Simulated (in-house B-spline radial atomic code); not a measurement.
Checks on a self-consistent run for Am³⁺, [Rn] (5f5/2)2 (5f7/2)3 (7p1/2)1. Computed with a B-spline radial code for spherical atoms: Dirac-Hartree-Fock, average of the jj configuration, Fermi nucleus of rms radius 5.9048 fm.

| orbital | q | ε (Eh) | <1/r> | <r²> | small-component weight |
| --- | --- | --- | --- | --- | --- |
| 1s1/2 | 2 | -4628.37081 | 129.763 | 0.000239039 | 0.13722 |
| 2s1/2 | 2 | -883.34659 | 33.0574 | 0.00349978 | 0.03257 |
| 2p1/2 | 2 | -851.87875 | 32.9953 | 0.00239872 | 0.032718 |
| 2p3/2 | 4 | -686.53818 | 23.6418 | 0.00355692 | 0.027305 |
| 3s1/2 | 2 | -229.52401 | 11.9962 | 0.0226281 | 0.011251 |
| 3p1/2 | 2 | -215.19971 | 11.8957 | 0.0202938 | 0.011204 |
| 3p3/2 | 4 | -176.40716 | 9.42773 | 0.0263407 | 0.0096285 |
| 3d3/2 | 4 | -154.00084 | 9.31055 | 0.0197404 | 0.0094832 |
| 3d5/2 | 6 | -146.33313 | 8.82813 | 0.0213419 | 0.0090929 |
| 4s1/2 | 2 | -62.29625 | 5.13386 | 0.104168 | 0.0041103 |
| 4p1/2 | 2 | -55.72864 | 5.02362 | 0.103594 | 0.0040112 |
| 4p3/2 | 4 | -45.32324 | 4.20287 | 0.129372 | 0.0034463 |
| 4d3/2 | 4 | -34.87893 | 4.01894 | 0.127845 | 0.0032211 |
| 4d5/2 | 6 | -32.97368 | 3.85021 | 0.135998 | 0.0030772 |
| 4f5/2 | 6 | -19.19983 | 3.58262 | 0.127536 | 0.0027131 |
| 4f7/2 | 8 | -18.69892 | 3.51967 | 0.131432 | 0.002654 |
| 5s1/2 | 2 | -15.60581 | 2.27478 | 0.443601 | 0.0013245 |
| 5p1/2 | 2 | -12.90020 | 2.16612 | 0.478565 | 0.0012328 |
| 5p3/2 | 4 | -10.35405 | 1.86618 | 0.59476 | 0.0010365 |
| 5d3/2 | 4 | -6.25292 | 1.64686 | 0.739897 | 0.00083798 |
| 5d5/2 | 6 | -5.87146 | 1.58193 | 0.790015 | 0.0007899 |
| 5f5/2 | 2 | -1.62879 | 1.12057 | 1.60661 | 0.00042406 |
| 5f7/2 | 3 | -1.58060 | 1.09527 | 1.67875 | 0.00040734 |
| 6s1/2 | 2 | -3.49206 | 0.971613 | 2.10266 | 0.00033312 |
| 6p1/2 | 2 | -2.58298 | 0.884491 | 2.50395 | 0.0002838 |
| 6p3/2 | 4 | -2.09503 | 0.758963 | 3.22339 | 0.00021982 |
| 7p1/2 | 1 | -0.81227 | 0.339621 | 14.6038 | 4.6864e-05 |

Electron-electron repulsion V_ee = 10710.0356 hartree.

What total energy follows from the eigenvalues?

The eigenvalues count the repulsion twice, so E = Σqε - V_ee = -19769.925 - 10710.036 = -30479.960 hartree; the run printed -30479.960.

Does the Dirac virial theorem hold?

For a point nucleus E = -2c²Σq·w, with w the small-component weight. Here Σq·w = 0.81062 and c = 137.0360, so the ratio E/(-2c²Σq·w) is 1.001151; the finite nucleus accounts for the departure from 1.

What diamagnetic shielding (Lamb formula) and susceptibility (Langevin formula) do the radii give?

σ = (α²/3)Σq<1/r> = 832.901/(3·137.036²) = 14784 ppm, and χ = -0.79199×10⁻⁶·Σq<r²> = -48.62×10⁻⁶ cm³/mol with Σq<r²> = 61.385 bohr². Both are non-relativistic formulas without the paramagnetism of open shells; for so heavy an element the full relativistic shielding is larger by tens of per cent and can be twice as large.

Time and hardware: the run behind this took 1.6 s on one thread (processor not recorded).
